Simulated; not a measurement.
All-electron atom: Sm in [Xe] 4f6 6s2. Calculated with a radial shooting solver on a logarithmic mesh with Libxc functionals: scalar-relativistic Kohn-Sham, XLYP, spin-polarised, spherical densities, point nucleus; open shells are filled with parallel spins first (spin-orbit coupling, left out, can overturn this in heavy ions).

X-ray form factor f0, the Fourier transform of the density (f0(0) = 62):

| sin(theta)/lambda (1/angstrom) | f0 (electrons) |
|---|---|
| 0.05 | 60.590 |
| 0.1 | 57.520 |
| 0.15 | 54.121 |
| 0.2 | 50.697 |
| 0.25 | 47.321 |
| 0.3 | 44.114 |
| 0.4 | 38.513 |
| 0.5 | 33.974 |
| 0.6 | 30.205 |
| 0.8 | 24.294 |
| 1 | 20.209 |
| 1.25 | 16.974 |
| 1.5 | 14.750 |
| 2 | 11.026 |

The calculation behind this took 0.4 s (wall time) on one thread (processor not recorded).
